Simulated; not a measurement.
Kinetic energies: the exact non-interacting value of the Kohn-Sham orbitals and orbital-free approximations, as 100 (|E| - |E exact|)/|E exact|, negative where the magnitude is too small. Species: Cd18+ [Ar] 3d10 4s2; Dy65+ 1s1; S+ [Ne] 3s2 3p3; Rf4+ [Rn] 5f14. Calculated with a radial shooting solver on a logarithmic mesh with Libxc functionals: non-relativistic Kohn-Sham, LDA (Slater exchange, Perdew-Wang correlation), spin-polarised, spherical densities, point nucleus. Every spin shell is full or empty, so the densities are truly spherical. Functionals are evaluated on that one density, not self-consistently.

functional         Cd18+    Dy65+       S+     Rf4+
exact (hartree)  5331.18  2175.08  395.558  34319.1
Thomas-Fermi       -5.43    -8.22    -7.27    -4.23
von Weizsacker    -56.61    0.00   -39.32   -67.62
TF + vW/9          -0.61    +2.89    -0.53    -0.63
TF + vW/5          +3.25   +11.78    +4.86    +2.25
APBEK              +0.19    +2.21    +0.29    +0.05
revAPBEK           +0.39    +3.10    +0.65    +0.17
Perdew 92          -0.60    +2.91    -0.52    -0.62
Thakkar            -0.46    +2.56    -0.05    -0.84
Pearson            -0.92    -2.21    -1.55    -0.76
LKT               +20.32   +62.80   +30.56   +14.42
PG1               +16.05   +55.50   +24.74   +11.21
DePristo-Kress     -0.02    +3.10    +0.06    -0.20
Ernzerhof          -0.29    +6.87    +0.09    -0.45

Timing: 4 timed runs behind this needed 0.04 to 0.33 s of wall time each, on one thread (processor not recorded).
